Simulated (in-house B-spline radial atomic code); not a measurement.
**OEP/ALDAx excitations of Po6+**

Method: OEP/ALDAx. Computed with an all-electron radial atomic-structure program (B-spline basis): linear response of the closed shell [Xe] 4f14 5d10 with the adiabatic LDA exchange kernel on the exchange-only optimised effective potential; scalar-relativistic (spin-free one-electron X2C), finite nucleus, no spin-orbit coupling, no double excitations, S, P, D and F terms only; shells from n = 3 respond. Only terms of natural parity with L up to 3 were computed.

Spin-orbit coupling is strong here, so these LS terms don't match observed levels.

Command:
```bash
python run_td.py task.json out
```
Settings (radii: box in bohr, nucleus in fm):
```
Z                        84
electrons                78
configuration            [Xe] 4f14 5d10
hamiltonian              x2c
method                   oep
box_radius               14.35
rms_radius               5.5628
intervals                101
```

Run time, properties included: 10 s on 1 thread of Arm Neoverse V1, on a shared host.

The lowest states, in the order of their Tamm-Dancoff energies; the method's threshold (minus the highest occupied level) is 110.42 eV. Labels give the largest channel, * marks a mixed state, and oscillator strengths are full-response dipole values. Semilocal kernels can invert the small singlet-triplet splittings of Rydberg terms. Energies in eV:

| state | full response | Tamm-Dancoff | oscillator strength |
| --- | --- | --- | --- |
| 5d → 6s 3D | 24.014 | 24.037 | - |
| 5d → 6s 1D | 25.267 | 25.308 | - |
| 5d → 6p 3P | 40.43 | 40.46 | - |
| 5d → 6p 3F | 40.81 | 40.83 | - |
| 5d → 6p 1F | 41.48 | 41.48 | - |
| 5d → 6p 1P | ? | ? | ? |
| 5d → 5f 3P | 58.03 | 58.08 | - |
| 5d → 5f 3F | 59.04 | 59.06 | - |
| 5d → 6d 3S | ? | ? | - |
| 5d → 5f 1F | 60.65 | 60.69 | - |

**Question.** Where does 5d → 6d 3S lie?

**Answer.** At 59.81 eV in full response, 59.84 eV in Tamm-Dancoff.

**Question.** Where does 5d → 6p 1P lie?

**Answer.** At 42.58 eV in full response, 42.67 eV in Tamm-Dancoff, oscillator strength 1.16.

**Question.** How large is the singlet-triplet splitting of 5d → 6s (D terms) in Tamm-Dancoff?

**Answer.** 1.27 eV, from the unrounded values.

**Question.** What polarisabilities and dispersion coefficient does the method give?

**Answer.** Dipole 2.211 bohr³, quadrupole 4.403 bohr⁵, C6 9.71 hartree·bohr⁶ for two such species.
